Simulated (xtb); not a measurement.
C2HF3O2, charge +2, triplet, at the geometry of the source list (a state made from the parent by changing its charge; the spin is typed, not shown lowest); GFN2-xTB in xtb.

The xtb input:
```
$ xtb mol.xyz --gfn 2 --chrg 2 --uhf 2 --json

# file mol.xyz
8

O      1.24100000    -0.78730000     0.34200000
C      0.60540000     0.29700000    -0.04900000
O      1.08720000     1.34450000    -0.34540000
C     -0.93040000     0.01890000    -0.07510000
F     -1.37440000    -0.33420000     1.13520000
F     -1.61140000     1.09280000    -0.46180000
F     -1.22270000    -0.97700000    -0.91730000
H      2.20530000    -0.65460000     0.37150000
```

The log (banner, timings and long lists left out):

```
   ID    Z sym.   atoms
    1    8 O      1, 3
    2    6 C      2, 4
    3    9 F      5-7
    4    1 H      8

           -------------------------------------------------
          |                Calculation Setup                |
           -------------------------------------------------

           -------------------------------------------------
          |                 G F N 2 - x T B                 |
           -------------------------------------------------

          ...................................................
          :                      SETUP                      :
          :.................................................:
          :  # basis functions                  29          :
          :  # atomic orbitals                  29          :
          :  # shells                           15          :
          :  # electrons                        40          :
          :  max. iterations                   250          :
          :  Hamiltonian                  GFN2-xTB          :
          :  restarted?                      false          :
          :  GBSA solvation                  false          :
          :  PC potential                    false          :
          :  electronic temp.          300.0000000     K    :
          :  accuracy                    1.0000000          :
          :  -> integral cutoff          0.2500000E+02      :
          :  -> integral neglect         0.1000000E-07      :
          :  -> SCF convergence          0.1000000E-05 Eh   :
          :  -> wf. convergence          0.1000000E-03 e    :
          :  Broyden damping             0.4000000          :
          :  net charge                          2          :
          :  unpaired electrons                  2          :
          ...................................................

 iter      E             dE          RMSdq      gap      omega  full diag
   1    -25.5743921 -0.255744E+02  0.539E+00    5.11       0.0  T
   2    -25.5036966  0.706955E-01  0.475E+00    3.74       1.0  T
   3    -25.6443204 -0.140624E+00  0.273E+00    4.80       1.0  T
   4    -25.5981392  0.461812E-01  0.310E+00    4.99       1.0  T
   5    -25.5368029  0.613364E-01  0.338E+00    4.74       1.0  T
   6    -25.6489086 -0.112106E+00  0.169E+00    4.86       1.0  T
   7    -25.6739743 -0.250657E-01  0.826E-01    4.77       1.0  T
   8    -25.6766080 -0.263367E-02  0.698E-01    4.80       1.0  T
   9    -25.6730717  0.353628E-02  0.851E-01    4.78       1.0  T
  10    -25.6798471 -0.677539E-02  0.492E-01    4.79       1.0  T
  11    -25.6816216 -0.177454E-02  0.311E-01    4.79       1.0  T
  12    -25.6822442 -0.622513E-03  0.188E-01    4.79       1.0  T
  13    -25.6825548 -0.310620E-03  0.103E-01    4.79       1.0  T
  14    -25.6819023  0.652453E-03  0.242E-01    4.78       1.0  T
  15    -25.6822014 -0.299078E-03  0.188E-01    4.79       1.0  T
  16    -25.6825797 -0.378290E-03  0.778E-02    4.79       1.0  T
  17    -25.6826074 -0.276608E-04  0.607E-02    4.79       1.0  T
  18    -25.6826513 -0.439109E-04  0.135E-02    4.79       2.6  T
  19    -25.6826523 -0.105553E-05  0.923E-03    4.79       3.8  T
  20    -25.6826534 -0.109495E-05  0.848E-04    4.79      41.7  T
  21    -25.6826534 -0.382213E-08  0.670E-04    4.79      52.8  T
  22    -25.6826534 -0.284811E-08  0.460E-04    4.79      76.9  T

   *** convergence criteria satisfied after 22 iterations ***

 transition dipole moment (au) for excitation:          20          21
     X       Y       Z
   0.0051  -0.0348  -0.1137  total (au/Debye):    0.119   0.302
 dE (eV)             :    1.399
 oscillator strength :  0.68645E-03

         :::::::::::::::::::::::::::::::::::::::::::::::::::::
         ::                     SUMMARY                     ::
         :::::::::::::::::::::::::::::::::::::::::::::::::::::
         :: total energy             -25.565389849138 Eh    ::
         :: gradient norm              0.129754566992 Eh/a0 ::
[...]
        11        2.0000           -1.1461526             -31.1884
        12        2.0000           -1.1403153             -31.0296
        13        2.0000           -1.1102779             -30.2122
        14        2.0000           -1.0748224             -29.2474
        15        2.0000           -1.0744261             -29.2366
        16        1.9950           -1.0639202             -28.9507
        17        1.8557           -1.0605856             -28.8600
        18        1.8372           -1.0604500             -28.8563
        19        1.8142           -1.0602983             -28.8522
        20        1.4979           -1.0588864             -28.8138
        21        1.0000           -1.0074607             -27.4144 (HOMO)
        22                         -0.8314939             -22.6261 (LUMO)
        23                         -0.5505214             -14.9805
        24                         -0.4903320             -13.3426
        25                         -0.4488901             -12.2149
        26                         -0.4114540             -11.1962
        27                         -0.3591413              -9.7727
        28                         -0.2924746              -7.9586
        29                          0.1030128               2.8031
      -------------------------------------------------------------
                  HL-Gap            0.1759668 Eh            4.7883 eV
             Fermi-level           -0.9891858 Eh          -26.9171 eV

     #   Z          covCN         q      C6AA      α(0)
     1   8 O        1.660    -0.003    14.539     5.147
     2   6 C        2.684     0.394    20.347     7.382
     3   8 O        0.856     0.171    13.012     4.836
     4   6 C        3.325     0.498    17.272     6.606
     5   9 F        0.790     0.140     8.253     3.394
     6   9 F        0.790     0.144     8.223     3.387
     7   9 F        0.790     0.140     8.254     3.394
     8   1 H        0.804     0.516     0.320     0.888

 Mol. C6AA /au·bohr⁶  :        630.193163
 Mol. C8AA /au·bohr⁸  :      13637.436014
 Mol. α(0) /au        :         35.034278

Wiberg/Mayer (AO) data.
largest (>0.10) Wiberg bond orders for each atom

 ---------------------------------------------------------------------------
     #   Z sym  total        # sym  WBO       # sym  WBO       # sym  WBO
 ---------------------------------------------------------------------------
     1   8 O    2.230 --     2 C    1.305     8 H    0.707     3 O    0.145
     2   6 C    3.944 --     3 O    1.880     1 O    1.305     4 C    0.709
     3   8 O    2.342 --     2 C    1.880     1 O    0.145
     4   6 C    3.878 --     6 F    1.036     7 F    1.031     5 F    1.031
                             2 C    0.709
     5   9 F    1.314 --     4 C    1.031
     6   9 F    1.284 --     4 C    1.036
     7   9 F    1.314 --     4 C    1.031
     8   1 H    0.733 --     1 O    0.707
 ---------------------------------------------------------------------------

Topologies differ in total number of bonds
Writing topology from bond orders to xtbtopo.mol

molecular dipole:
                 x           y           z       tot (Debye)
 q only:        0.939      -0.009       0.073
   full:        1.106       0.016       0.078       2.819
molecular quadrupole (traceless):
                xx          xy          yy          xz          yz          zz
 q only:       12.411      -2.420      -4.973       2.281      -1.129      -7.438
  q+dip:       14.216      -2.241      -6.784       2.344      -0.475      -7.432
   full:       13.839      -2.574      -7.245       2.349      -0.045      -6.594

           -------------------------------------------------
          | TOTAL ENERGY              -25.565389849138 Eh   |
          | GRADIENT NORM               0.129754566992 Eh/α |
          | HOMO-LUMO GAP               4.788299160586 eV   |
           -------------------------------------------------

normal termination of xtb
```
